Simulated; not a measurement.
## Nudged elastic band run: H$_{8}$OSSi$_{2}$

Input:

```yaml
crystal:
  periodic: [false, false, false]
  atoms:
    - { symbol: Si, position_ang: [0.412123, 0.447457, 1.594742] }
    - { symbol: H, position_ang: [0.973874, -0.938179, 1.643847] }
    - { symbol: O, position_ang: [-0.972629, 0.502288, 0.698682] }
    - { symbol: Si, position_ang: [-1.834179, 0.055367, -0.644126] }
    - { symbol: H, position_ang: [0.083657, 0.880354, 2.983694] }
    - { symbol: H, position_ang: [1.450668, 1.368939, 1.04127] }
    - { symbol: H, position_ang: [2.11397, -1.623784, -0.967559] }
    - { symbol: S, position_ang: [1.615811, -0.696319, -1.813584] }
    - { symbol: H, position_ang: [-3.279392, 0.268881, -0.338624] }
    - { symbol: H, position_ang: [-1.616477, -1.386989, -0.966426] }
    - { symbol: H, position_ang: [-1.459538, 0.893078, -1.820621] }
    - { symbol: H, position_ang: [2.512213, 0.229007, -1.411296] }
basis:
  gaussian: { orbitals: def2-SVP }
hamiltonian:
  xc: pbe0
neb:
  order_check: false
  images: 5
  f_tol: 0.03
  max_iterations: 60
  final_atoms:
    - { symbol: Si, position_ang: [0.82812914, 1.11481997, 0.59203132] }
    - { symbol: H, position_ang: [0.90098265, -2.74713115, 1.14990525] }
    - { symbol: O, position_ang: [-0.54740021, 0.21828826, 0.37052343] }
    - { symbol: Si, position_ang: [-1.79150513, -0.00628123, -0.71649892] }
    - { symbol: H, position_ang: [1.4424015, 0.64385263, 1.86062473] }
    - { symbol: H, position_ang: [0.50933235, 2.56949383, 0.6353094] }
    - { symbol: H, position_ang: [0.46105234, -2.13506014, 1.04096505] }
    - { symbol: S, position_ang: [2.19810856, 0.93186298, -1.04478607] }
    - { symbol: H, position_ang: [-2.99983116, -0.42578931, 0.04846876] }
    - { symbol: H, position_ang: [-1.42609697, -1.06965385, -1.69832477] }
    - { symbol: H, position_ang: [-2.07756432, 1.26634301, -1.44738346] }
    - { symbol: H, position_ang: [2.50249225, -0.360645, -0.79083572] }
  initial_path:
    images:
      - { positions_ang: [[0.412123, 0.447457, 1.594742], [0.973874, -0.938179, 1.643847], [-0.972629, 0.502288, 0.698682], [-1.834179, 0.055367, -0.644126], [0.083657, 0.880354, 2.983694], [1.450668, 1.368939, 1.04127], [2.11397, -1.623784, -0.967559], [1.615811, -0.696319, -1.813584], [-3.279392, 0.268881, -0.338624], [-1.616477, -1.386989, -0.966426], [-1.459538, 0.893078, -1.820621], [2.512213, 0.229007, -1.411296]] }
      - { positions_ang: [[0.49522058, 0.47935977, 1.30972602], [0.9045816, -1.06211393, 1.24513283], [-0.91040416, 0.49547514, 0.48380355], [-1.95685351, 0.03797204, -0.62709281], [0.37273782, 0.62703085, 2.68901579], [1.27718301, 1.57369337, 0.91300839], [1.90368074, -1.53131772, -0.71719677], [1.89712139, -0.47064925, -1.52148098], [-3.25577871, 0.33597383, -0.10658482], [-1.8080746, -1.40953637, -0.87901213], [-1.72892835, 0.81689088, -1.8437879], [2.80961518, 0.10732139, -0.94553218]] }
      - { positions_ang: [[0.57831815, 0.51126253, 1.02471004], [0.8352892, -1.18604886, 0.84641865], [-0.84817932, 0.48866228, 0.2689251], [-2.07952803, 0.02057708, -0.61005961], [0.66181865, 0.37370771, 2.39433759], [1.10369802, 1.77844774, 0.78474679], [1.69339148, -1.43885145, -0.46683454], [2.17843179, -0.24497949, -1.22937796], [-3.23216541, 0.40306667, 0.12545436], [-1.99967219, -1.43208374, -0.79159826], [-1.9983187, 0.74070376, -1.8669548], [3.10701735, -0.01436422, -0.47976836]] }
      - { positions_ang: [[0.66141573, 0.5431653, 0.73969406], [0.7659968, -1.3099838, 0.44770448], [-0.78595449, 0.48184942, 0.05404666], [-2.20220254, 0.00318212, -0.59302642], [0.95089947, 0.12038456, 2.09965938], [0.93021303, 1.9832021, 0.65648518], [1.48310223, -1.34638517, -0.21647231], [2.45974218, -0.01930974, -0.93727494], [-3.20855212, 0.4701595, 0.35749354], [-2.19126979, -1.45463111, -0.7041844], [-2.26770904, 0.66451664, -1.8901217], [3.40441953, -0.13604983, -0.01400454]] }
      - { positions_ang: [[0.71698686, 0.73371686, 0.69047315], [0.81099209, -1.78903291, 0.6817714], [-0.70643639, 0.3939957, 0.15953891], [-2.0653034, 2.767e-05, -0.63418392], [1.11473348, 0.29487392, 2.01998117], [0.78991947, 2.17863268, 0.64942659], [1.14241893, -1.60927683, 0.20267348], [2.37253098, 0.29774783, -0.97311198], [-3.13897847, 0.1715099, 0.25448528], [-1.93621218, -1.32630536, -1.03556452], [-2.20432747, 0.86512543, -1.74254229], [3.1037771, -0.21091488, -0.27294827]] }
      - { positions_ang: [[0.772558, 0.92426841, 0.64125223], [0.85598737, -2.26808203, 0.91583832], [-0.6269183, 0.30614198, 0.26503117], [-1.92840427, -0.00312678, -0.67534142], [1.27856749, 0.46936327, 1.94030295], [0.64962591, 2.37406326, 0.64236799], [0.80173563, -1.87216848, 0.62181926], [2.28531977, 0.6148054, -1.00894902], [-3.06940482, -0.12713971, 0.15147702], [-1.68115457, -1.1979796, -1.36694465], [-2.14094589, 1.06573422, -1.59496287], [2.80313468, -0.28577994, -0.53189199]] }
      - { positions_ang: [[0.82812914, 1.11481997, 0.59203132], [0.90098265, -2.74713115, 1.14990525], [-0.54740021, 0.21828826, 0.37052343], [-1.79150513, -0.00628123, -0.71649892], [1.4424015, 0.64385263, 1.86062473], [0.50933235, 2.56949383, 0.6353094], [0.46105234, -2.13506014, 1.04096505], [2.19810856, 0.93186298, -1.04478607], [-2.99983116, -0.42578931, 0.04846876], [-1.42609697, -1.06965385, -1.69832477], [-2.07756432, 1.26634301, -1.44738346], [2.50249225, -0.360645, -0.79083572]] }
```

Command:

```bash
$ dft run input.yaml --threads 2 --pin off --max-ram 3072MiB --backend cpu --events-out ev --progress --plain --runs-dir out
```

Output, in part (warnings, iteration lines, the closing report on the highest movable image, with atoms numbered from 0):

```
NEB end point (image 0): max|allowed force component| = 2.952e-2 eV/Å (the criterion of neb.relax_end_points is 1.000e-2)
NEB end point (image 6): max|allowed force component| = 1.742e-2 eV/Å (the criterion of neb.relax_end_points is 1.000e-2)
NEB iter   1: max|band force component| = 2.043e1 eV/Å  barrier→ = 3.3757 eV  barrier← = 3.7186 eV  Δτ_max = 0.2000 Å  (162 SCF iters)
NEB iter   2: max|band force component| = 3.015e0 eV/Å  barrier→ = 1.5470 eV  barrier← = 1.8900 eV  Δτ_max = 0.2000 Å  (134 SCF iters)
NEB iter   3: max|band force component| = 2.175e0 eV/Å  barrier→ = 1.2348 eV  barrier← = 1.5777 eV  Δτ_max = 0.1999 Å  (134 SCF iters)
NEB iter   4: max|band force component| = 7.918e-1 eV/Å  barrier→ = 0.8499 eV  barrier← = 1.1929 eV  Δτ_max = 0.1586 Å  (130 SCF iters)
NEB iter   5: max|band force component| = 1.026e0 eV/Å  barrier→ = 0.8718 eV  barrier← = 1.2147 eV  CI = image 3  Δτ_max = 0.2000 Å  (120 SCF iters)
NEB iter   6: max|band force component| = 1.043e0 eV/Å  barrier→ = 1.0822 eV  barrier← = 1.4251 eV  CI = image 3  Δτ_max = 0.2000 Å  (126 SCF iters)
NEB iter   7: max|band force component| = 1.738e0 eV/Å  barrier→ = 1.3389 eV  barrier← = 1.6819 eV  CI = image 3  Δτ_max = 0.1003 Å  (128 SCF iters)
NEB iter   8: max|band force component| = 1.217e0 eV/Å  barrier→ = 1.7135 eV  barrier← = 2.0564 eV  CI = image 3  Δτ_max = 0.2000 Å  (124 SCF iters)
NEB iter   9: max|band force component| = 1.848e0 eV/Å  barrier→ = 2.1418 eV  barrier← = 2.4847 eV  CI = image 3  Δτ_max = 0.1008 Å  (126 SCF iters)
NEB iter  10: max|band force component| = 8.533e-1 eV/Å  barrier→ = 2.1010 eV  barrier← = 2.4439 eV  CI = image 3  Δτ_max = 0.0857 Å  (122 SCF iters)
NEB iter  11: max|band force component| = 3.055e-1 eV/Å  barrier→ = 2.0856 eV  barrier← = 2.4285 eV  CI = image 3  Δτ_max = 0.0948 Å  (122 SCF iters)
NEB iter  12: max|band force component| = 1.845e-1 eV/Å  barrier→ = 2.0756 eV  barrier← = 2.4185 eV  CI = image 3  Δτ_max = 0.1837 Å  (123 SCF iters)
NEB iter  13: max|band force component| = 2.331e-1 eV/Å  barrier→ = 2.0650 eV  barrier← = 2.4079 eV  CI = image 3  Δτ_max = 0.0921 Å  (122 SCF iters)
NEB iter  14: max|band force component| = 1.921e-1 eV/Å  barrier→ = 2.0488 eV  barrier← = 2.3917 eV  CI = image 3  Δτ_max = 0.0918 Å  (124 SCF iters)
NEB iter  15: max|band force component| = 2.263e-1 eV/Å  barrier→ = 2.0331 eV  barrier← = 2.3760 eV  CI = image 3  Δτ_max = 0.0914 Å  (123 SCF iters)
NEB iter  16: max|band force component| = 2.363e-1 eV/Å  barrier→ = 2.0174 eV  barrier← = 2.3603 eV  CI = image 3  Δτ_max = 0.1817 Å  (122 SCF iters)
NEB iter  17: max|band force component| = 3.678e-1 eV/Å  barrier→ = 1.9826 eV  barrier← = 2.3255 eV  CI = image 3  Δτ_max = 0.1819 Å  (125 SCF iters)
NEB iter  18: max|band force component| = 4.869e-1 eV/Å  barrier→ = 1.9629 eV  barrier← = 2.3058 eV  CI = image 3  Δτ_max = 0.1165 Å  (126 SCF iters)
NEB iter  19: max|band force component| = 5.619e-1 eV/Å  barrier→ = 1.9370 eV  barrier← = 2.2800 eV  CI = image 3  Δτ_max = 0.0588 Å  (117 SCF iters)
NEB iter  20: max|band force component| = 3.952e-1 eV/Å  barrier→ = 1.9427 eV  barrier← = 2.2856 eV  CI = image 3  Δτ_max = 0.1173 Å  (123 SCF iters)
NEB iter  21: max|band force component| = 2.558e-1 eV/Å  barrier→ = 1.9340 eV  barrier← = 2.2769 eV  CI = image 3  Δτ_max = 0.1044 Å  (124 SCF iters)
NEB iter  22: max|band force component| = 1.688e-1 eV/Å  barrier→ = 1.9237 eV  barrier← = 2.2666 eV  CI = image 3  Δτ_max = 0.1184 Å  (124 SCF iters)
NEB iter  23: max|band force component| = 2.544e-1 eV/Å  barrier→ = 1.9161 eV  barrier← = 2.2591 eV  CI = image 3  Δτ_max = 0.0590 Å  (124 SCF iters)
NEB iter  24: max|band force component| = 1.755e-1 eV/Å  barrier→ = 1.9103 eV  barrier← = 2.2532 eV  CI = image 3  Δτ_max = 0.0592 Å  (122 SCF iters)
NEB iter  25: max|band force component| = 1.211e-1 eV/Å  barrier→ = 1.9050 eV  barrier← = 2.2480 eV  CI = image 3  Δτ_max = 0.0590 Å  (123 SCF iters)
NEB iter  26: max|band force component| = 1.037e-1 eV/Å  barrier→ = 1.8993 eV  barrier← = 2.2422 eV  CI = image 3  Δτ_max = 0.0592 Å  (123 SCF iters)
NEB iter  27: max|band force component| = 8.962e-2 eV/Å  barrier→ = 1.8944 eV  barrier← = 2.2373 eV  CI = image 3  Δτ_max = 0.0591 Å  (123 SCF iters)
NEB iter  28: max|band force component| = 1.050e-1 eV/Å  barrier→ = 1.8888 eV  barrier← = 2.2317 eV  CI = image 3  Δτ_max = 0.0295 Å  (115 SCF iters)
NEB iter  29: max|band force component| = 9.999e-2 eV/Å  barrier→ = 1.8858 eV  barrier← = 2.2287 eV  CI = image 3  Δτ_max = 0.0295 Å  (112 SCF iters)
NEB iter  30: max|band force component| = 8.736e-2 eV/Å  barrier→ = 1.8827 eV  barrier← = 2.2256 eV  CI = image 3  Δτ_max = 0.0294 Å  (112 SCF iters)
NEB iter  31: max|band force component| = 6.256e-2 eV/Å  barrier→ = 1.8794 eV  barrier← = 2.2223 eV  CI = image 3  Δτ_max = 0.0294 Å  (110 SCF iters)
NEB iter  32: max|band force component| = 5.264e-2 eV/Å  barrier→ = 1.8758 eV  barrier← = 2.2187 eV  CI = image 3  Δτ_max = 0.0294 Å  (121 SCF iters)
NEB iter  33: max|band force component| = 8.289e-2 eV/Å  barrier→ = 1.8723 eV  barrier← = 2.2152 eV  CI = image 3  Δτ_max = 0.0147 Å  (121 SCF iters)
NEB iter  34: max|band force component| = 8.308e-2 eV/Å  barrier→ = 1.8702 eV  barrier← = 2.2131 eV  CI = image 3  Δτ_max = 0.0147 Å  (124 SCF iters)
NEB iter  35: max|band force component| = 8.281e-2 eV/Å  barrier→ = 1.8683 eV  barrier← = 2.2112 eV  CI = image 3  Δτ_max = 0.0294 Å  (116 SCF iters)
NEB iter  36: max|band force component| = 8.365e-2 eV/Å  barrier→ = 1.8641 eV  barrier← = 2.2070 eV  CI = image 3  Δτ_max = 0.0589 Å  (121 SCF iters)
NEB iter  37: max|band force component| = 7.810e-2 eV/Å  barrier→ = 1.8576 eV  barrier← = 2.2006 eV  CI = image 3  Δτ_max = 0.0593 Å  (121 SCF iters)
NEB iter  38: max|band force component| = 1.165e-1 eV/Å  barrier→ = 1.8491 eV  barrier← = 2.1921 eV  CI = image 3  Δτ_max = 0.0294 Å  (121 SCF iters)
NEB iter  39: max|band force component| = 1.080e-1 eV/Å  barrier→ = 1.8469 eV  barrier← = 2.1898 eV  CI = image 3  Δτ_max = 0.0588 Å  (121 SCF iters)
NEB iter  40: max|band force component| = 5.221e-2 eV/Å  barrier→ = 1.8429 eV  barrier← = 2.1859 eV  CI = image 3  Δτ_max = 0.1174 Å  (121 SCF iters)
NEB iter  41: max|band force component| = 8.326e-2 eV/Å  barrier→ = 1.8386 eV  barrier← = 2.1816 eV  CI = image 3  Δτ_max = 0.0594 Å  (124 SCF iters)
NEB iter  42: max|band force component| = 1.257e-1 eV/Å  barrier→ = 1.8371 eV  barrier← = 2.1800 eV  CI = image 3  Δτ_max = 0.0293 Å  (122 SCF iters)
NEB iter  43: max|band force component| = 6.151e-2 eV/Å  barrier→ = 1.8360 eV  barrier← = 2.1789 eV  CI = image 3  Δτ_max = 0.0293 Å  (120 SCF iters)
NEB iter  44: max|band force component| = 6.161e-2 eV/Å  barrier→ = 1.8351 eV  barrier← = 2.1780 eV  CI = image 3  Δτ_max = 0.0147 Å  (111 SCF iters)
NEB iter  45: max|band force component| = 5.264e-2 eV/Å  barrier→ = 1.8346 eV  barrier← = 2.1775 eV  CI = image 3  Δτ_max = 0.0147 Å  (111 SCF iters)
NEB iter  46: max|band force component| = 4.295e-2 eV/Å  barrier→ = 1.8342 eV  barrier← = 2.1771 eV  CI = image 3  Δτ_max = 0.0147 Å  (111 SCF iters)
NEB iter  47: max|band force component| = 4.129e-2 eV/Å  barrier→ = 1.8338 eV  barrier← = 2.1767 eV  CI = image 3  Δτ_max = 0.0147 Å  (110 SCF iters)
NEB iter  48: max|band force component| = 4.135e-2 eV/Å  barrier→ = 1.8334 eV  barrier← = 2.1764 eV  CI = image 3  Δτ_max = 0.0147 Å  (121 SCF iters)
NEB iter  49: max|band force component| = 4.001e-2 eV/Å  barrier→ = 1.8331 eV  barrier← = 2.1761 eV  CI = image 3  Δτ_max = 0.0294 Å  (121 SCF iters)
NEB iter  50: max|band force component| = 4.023e-2 eV/Å  barrier→ = 1.8327 eV  barrier← = 2.1756 eV  CI = image 3  Δτ_max = 0.0294 Å  (120 SCF iters)
NEB iter  51: max|band force component| = 7.265e-2 eV/Å  barrier→ = 1.8325 eV  barrier← = 2.1754 eV  CI = image 3  Δτ_max = 0.0147 Å  (121 SCF iters)
NEB iter  52: max|band force component| = 5.779e-2 eV/Å  barrier→ = 1.8320 eV  barrier← = 2.1749 eV  CI = image 3  Δτ_max = 0.0147 Å  (122 SCF iters)
NEB iter  53: max|band force component| = 4.094e-2 eV/Å  barrier→ = 1.8317 eV  barrier← = 2.1746 eV  CI = image 3  Δτ_max = 0.0293 Å  (121 SCF iters)
NEB iter  54: max|band force component| = 3.327e-2 eV/Å  barrier→ = 1.8315 eV  barrier← = 2.1744 eV  CI = image 3  Δτ_max = 0.0293 Å  (119 SCF iters)
NEB iter  55: max|band force component| = 3.295e-2 eV/Å  barrier→ = 1.8313 eV  barrier← = 2.1743 eV  CI = image 3  Δτ_max = 0.0293 Å  (118 SCF iters)
NEB iter  56: max|band force component| = 3.301e-2 eV/Å  barrier→ = 1.8312 eV  barrier← = 2.1742 eV  CI = image 3  Δτ_max = 0.0294 Å  (116 SCF iters)
NEB iter  57: max|band force component| = 3.044e-2 eV/Å  barrier→ = 1.8311 eV  barrier← = 2.1740 eV  CI = image 3  Δτ_max = 0.0295 Å  (116 SCF iters)
NEB iter  58: max|band force component| = 2.686e-2 eV/Å  barrier→ = 1.8310 eV  barrier← = 2.1739 eV  CI = image 3  Δτ_max = 0.0000 Å  (242 SCF iters)
Total energy: -28744.83571840 eV, -1056.3532287017 hartree
Atom 0 at     0.798239     0.644118     0.279189 Å, force    -0.005935    -0.000784    -0.001846 eV/Å
Atom 1 at     0.747128    -0.757886    -0.772048 Å, force     0.003999     0.002668     0.001478 eV/Å
Atom 2 at    -0.856208     0.611098     0.025275 Å, force    -0.004508    -0.003898    -0.005701 eV/Å
Atom 3 at    -2.317553    -0.078174    -0.323049 Å, force     0.001794     0.004390     0.003542 eV/Å
Atom 4 at     0.838125     0.562464     1.759585 Å, force     0.000933    -0.000450    -0.000376 eV/Å
Atom 5 at     1.250497     1.798605    -0.526147 Å, force     0.001971    -0.000426     0.000339 eV/Å
Atom 6 at     1.653080    -0.719178    -0.566194 Å, force     0.004644    -0.000139     0.006371 eV/Å
Atom 7 at     3.153015    -0.121039     0.229699 Å, force    -0.000620    -0.000800    -0.003752 eV/Å
Atom 8 at    -3.071719    -0.358196     0.934649 Å, force     0.000023    -0.001647     0.000293 eV/Å
Atom 9 at    -2.102558    -1.367150    -1.053593 Å, force    -0.000579     0.000591    -0.000970 eV/Å
Atom 10 at    -3.113971     0.844633    -1.181478 Å, force    -0.000516     0.000570     0.000968 eV/Å
Atom 11 at     3.022026    -1.059195     1.194110 Å, force    -0.001207    -0.000074    -0.000345 eV/Å
Dipole moment:    -0.306107    -0.193618     0.053404 e Å
```

It converged. The profile has 2 maxima (images 1, 3) with wells between them (image 2): this band takes more than one step, which may be the mechanism or a detour left from its start path. Neighbouring images differ by up to 2.1 eV, so the band resolves the path poorly. A vibrational analysis at the climbing image gives 2 clearly imaginary modes (942i, 59i cm⁻¹): a point of higher order, so a lower path passes nearby. The orbitals stay closed-shell, which can raise the energy where a bond breaks towards radicals; this wasn't checked here.

Final band (atoms are numbered from 1 in the order of the input):

```tsv
image	path coordinate (Å)	energy (eV)	Si1–H2 (Å)	H7–S8 (Å)	Si1–S8 (Å)
0	0.00	0.00	1.50	1.35	3.79
1	3.62	0.07	1.49	1.35	3.95
2	7.23	0.02	1.49	1.35	3.62
3	10.84	1.83	1.75	1.80	2.48
4	13.36	-0.26	3.81	2.72	2.15
5	15.89	-0.32	4.45	3.38	2.14
6	18.42	-0.34	3.90	4.10	2.14
```

The run took 11 min on 2 threads of Arm Neoverse V2, on a shared host, peak memory 0.26 GiB.
